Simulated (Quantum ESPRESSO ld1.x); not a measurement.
Problem. Bk II, configuration [Rn] 5f9 7s1. Method: Dirac Kohn-Sham, relativistic LDA (MacDonald-Vosko exchange, VWN5 correlation), spin-unpolarised, spherical densities, point nucleus; open shells fill j = l - 1/2 first; computed with ld1.x of Quantum ESPRESSO 7.5. Some entries of the table are withheld. Estimate them.

| orbital | occ. | eigenvalue (hartree) | <1/r> (bohr^-1) | <r^2> (bohr^2) |
|---|---|---|---|---|
| 1s1/2 | 2 | -4811.94 | 135.3 | 0.0002262 |
| 2s1/2 | 2 | -918.048 | 34.59 | 0.003303 |
| 2p1/2 | 2 | -886.506 | 34.39 | 0.002252 |
| 2p3/2 | 4 | -705.740 | 24.15 | 0.003409 |
| 3s1/2 | 2 | -235.933 | 12.50 | 0.02140 |
| 3p1/2 | 2 | -221.674 | 12.37 | 0.01912 |
| 3p3/2 | 4 | -179.374 | 9.648 | 0.02516 |
| 3d3/2 | 4 | -157.453 | 9.561 | 0.01872 |
| 3d5/2 | 6 | -149.095 | 9.042 | 0.02031 |
| 4s1/2 | 2 | -62.0557 | 5.365 | 0.09805 |
| 4p1/2 | 2 | -55.5412 | 5.245 | 0.09716 |
| 4p3/2 | 4 | -44.2010 | 4.306 | 0.1235 |
| 4d3/2 | 4 | -34.0177 | 4.137 | 0.1209 |
| 4d5/2 | 6 | -31.9623 | 3.953 | 0.1290 |
| 4f5/2 | 6 | -18.4778 | 3.710 | 0.1187 |
| 4f7/2 | 8 | -17.9159 | 3.642 | 0.1225 |
| 5s1/2 | 2 | -14.2487 | 2.423 | 0.4065 |
| 5p1/2 | 2 | -11.6153 | 2.308 | 0.4363 |
| 5p3/2 | 4 | -8.74322 | 1.950 | 0.5560 |
| 5d3/2 | 4 | (1) | 1.731 | 0.6828 |
| 5d5/2 | 6 | (2) | 1.658 | 0.7333 |
| 6s1/2 | 2 | -2.22174 | 1.006 | 1.997 |
| 6p1/2 | 2 | -1.45425 | 0.8870 | 2.523 |
| 6p3/2 | 4 | -1.01306 | 0.7296 | 3.537 |
| 5f5/2 | 6 | -0.40117 | 1.112 | (3) |
| 7s1/2 | 1 | -0.34925 | 0.3478 | 14.52 |
| 5f7/2 | 3 | -0.34771 | 1.073 | (4) |

Solution. 
(1) 5d3/2 eigenvalue (hartree): -4.91931
(2) 5d5/2 eigenvalue (hartree): -4.49042
(3) 5f5/2 <r^2> (bohr^2): 1.869
(4) 5f7/2 <r^2> (bohr^2): 2.051

Timing: the calculation behind this took 1 s of wall time on one thread (processor not recorded).
